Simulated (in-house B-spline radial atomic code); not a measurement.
RPA and G0W0 on wB97X: the lawrencium ion Lr²⁺

Configuration [Rn] 5f14 7s1, highest spin, mean-field start wB97X. Computed with a B-spline radial code for spherical atoms: all electrons, scalar-relativistic (spin-free one-electron X2C), finite nucleus, each spin shell either full or empty, empty states to l = 9 with an (l + 1/2)⁻⁴ tail; G0W0 by contour deformation at full frequency.

Without the two-electron picture change, the correlation of inner shells comes somewhat too large for so heavy an element.

RPA overbinds a lone outer s electron by self-correlation, and G0W0 tends to as well.

Command:
```bash
python run_gw.py task.json out
```
Settings (radii: box in bohr, nucleus in fm):
```
Z                        103
electrons                101
configuration            [Rn] 5f14 7s1
hamiltonian              x2c
method                   wb97x
lmax                     9
rms_radius               5.94651
spin_polarised           True
box_radius               17.55
intervals                68
ion_configuration        [Rn] 5f14
```

Run time, properties included: 37 s on 1 thread of Arm Neoverse N1, with other jobs on the host.

Energies (hartree):

```json
{"term": "mean-field total", "value": "-37556.56467"}
{"term": "Hartree-Fock functional on these orbitals", "value": "-37542.82772"}
{"term": "direct second order", "value": "-11.117"}
{"term": "second-order exchange", "value": "2.6666"}
{"term": "SOSEX correction", "value": "2.5024"}
```

Problem. What is the RPA correlation energy, and what remains with SOSEX?

Solution. RPA gives -9.6882 hartree (-2.61 eV per electron); RPA + SOSEX gives -7.1857, and the second-order doubles -8.4506 hartree (no singles). SOSEX takes back 26 % of the RPA value.

Quasi-particle levels (eV):

```
  level  occupied  mean field  Σx - vxc     Σc  QP weight     G0W0
  7s up       yes     -21.033      0.37      ?          ?        ?
5f down       yes      -32.92     -4.66   1.39      0.917   -36.19
  5f up       yes      -32.96     -4.69   1.40      0.916   -36.25
6p down       yes      -50.99     -3.00  -0.22      0.896   -54.21
7s down        no     -13.482      1.48  -1.96      0.957  -13.961
```

G0W0 = mean field + (Σx - vxc) + Σc, with Σc (partial-wave tail included) taken at the quasi-particle energy. Only the outer levels were computed.

Problem. Where does G0W0 put 7s up?

Solution. At -22.042 eV, with Σc = -1.38 eV and a quasi-particle weight of 0.970. The tabulated removal energy is 21.8 ± 0.04 eV (NIST, tabulated theory); the calculation leaves out spin-orbit coupling, Breit and QED terms, and what these don't explain is the method's own error.

Problem. What does it cost to remove one electron (to [Rn] 5f14) by differences of total energies, each species on its own start (correlation terms add to the Hartree-Fock functional)?

Solution. wB97X 21.221 eV, Hartree-Fock functional 20.445 eV, + RPA 21.807 eV, + RPA + SOSEX 21.435 eV, + second order 22.373 eV. Tabulated: 21.8 ± 0.04 eV (NIST, tabulated theory); the calculation leaves out spin-orbit coupling, Breit and QED terms, and what these don't explain is the method's own error.
